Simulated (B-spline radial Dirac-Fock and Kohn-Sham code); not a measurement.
The computed values come from an atomic code on a B-spline grid: Dirac-Fock orbitals of the configuration average with a finite nucleus.

**Question.** This computed X-ray form factor belongs to an atom or ion in its tabulated ground configuration. Which?

| sin θ/λ (Å⁻¹) | f₀ |
| --- | --- |
| 0.35 | 67.517 |
| 0.5 | 60.581 |
| 0.6 | 55.776 |
| 0.7 | 51.169 |
| 0.9 | 43.169 |
| 1.1 | 36.968 |
| 1.6 | 26.439 |
| 2.5 | 16.114 |
| 6 | 5.995 |

**Answer.** Md²⁵⁺, with 76 electrons in [Xe] 4f14 5d8. f₀ tends to the number of electrons as s goes to zero, which the first rows give only roughly, and the rate of fall reflects the nuclear charge, 101.

**Question.** This computed X-ray form factor belongs to an atom or ion in its tabulated ground configuration. Which?

| sin θ/λ (Å⁻¹) | f₀ |
| --- | --- |
| 0.09 | 20.990 |
| 0.11 | 20.985 |
| 0.35 | 20.845 |
| 0.56 | 20.608 |
| 0.9 | 20.009 |
| 1.13 | 19.470 |
| 3.61 | 11.175 |
| 4.55 | 8.809 |
| 5.74 | 6.946 |

**Answer.** Mt⁸⁸⁺, with 21 electrons in [Ar] 3d3. f₀ tends to the number of electrons as s goes to zero, which the first rows give only roughly, and the rate of fall reflects the nuclear charge, 109.

**Question.** This computed X-ray form factor belongs to an atom or ion in its tabulated ground configuration. Which?

| sin θ/λ (Å⁻¹) | f₀ |
| --- | --- |
| 0.05 | 33.278 |
| 0.6 | 15.270 |
| 0.7 | 13.144 |
| 0.8 | 11.361 |
| 1 | 8.807 |
| 1.1 | 7.951 |
| 1.4 | 6.395 |
| 2.5 | 3.658 |
| 5 | 1.292 |

**Answer.** Se, with 34 electrons in [Ar] 3d10 4s2 4p4. f₀ tends to the number of electrons as s goes to zero, which the first rows give only roughly, and the rate of fall reflects the nuclear charge, 34.

**Question.** This computed X-ray form factor belongs to an atom or ion in its tabulated ground configuration. Which?

```
sin θ/λ (Å⁻¹)     f₀
         0.08  1.991
         0.15  1.969
         0.19  1.950
         0.29  1.887
         0.56  1.623
          0.7  1.457
         0.86  1.264
         3.93  0.054
         4.87  0.026
```

**Answer.** C⁴⁺, with 2 electrons in 1s2. f₀ tends to the number of electrons as s goes to zero, which the first rows give only roughly, and the rate of fall reflects the nuclear charge, 6.

**Question.** This computed X-ray form factor belongs to an atom or ion in its tabulated ground configuration. Which?

```
sin θ/λ (Å⁻¹)      f₀
          0.2  35.597
          0.3  35.105
          0.6  32.653
          1.1  26.763
          1.4  23.190
          1.6  21.055
          2.5  14.255
            5   5.925
            6   4.944
```

**Answer.** Ac⁵³⁺, with 36 electrons in [Ar] 3d10 4s2 4p6. f₀ tends to the number of electrons as s goes to zero, which the first rows give only roughly, and the rate of fall reflects the nuclear charge, 89.
